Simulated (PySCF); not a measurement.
Orbital gap (eV) of eight silicon and germanium compounds: PBE beside M06-2X, computed with PySCF for isolated molecules in the bases named; differences from unrounded values. The eight are the first of their class met in an unordered collection, after screening for sound electronic states; none was chosen by its value. Each molecule has one DFT geometry for both levels.

```
molecule                                                           basis  M06-2X   PBE  difference
-------------------------------------------------------------  ---------  ------  ----  ----------
Ge(F)2(Br)(Me) (CH3BrF2Ge), SMILES [CH3][Ge]([F])([F])[Br]     def2-TZVP   10.49  5.72       -4.76
C₂H₄BClO₂Si, SMILES Cl[SiH2]C#CB(O)O                           def2-TZVP    9.41  5.14       -4.27
GeHClBr₂, SMILES [Cl][GeH]([Br])[Br]                           def2-TZVP    8.98  4.43       -4.55
CH₇Cl₂NSi₂, SMILES CN[Si@H](Cl)[SiH2]Cl                        def2-TZVP    8.93  4.58       -4.35
C2H5NOSi, SMILES C(=O)=N[SiH2]C                                def2-TZVP   10.92  6.65       -4.26
Ge(H)(vinyl)(NH2)2 (C₂H₈GeN₂), SMILES [NH2][GeH]([NH2])[CH]=C  def2-TZVP    8.95  4.25       -4.71
CH8BNO2Si, SMILES C[SiH2]NB(O)O                                def2-TZVP    9.88  5.64       -4.23
C3H8O2Si, SMILES O[Si](O)(C=C)C                                def2-TZVP    9.61  5.23       -4.38
```

PBE lies below M06-2X in 8 and above it in 0 of the eight; the mean signed difference is -4.44 and the largest -4.76 eV.
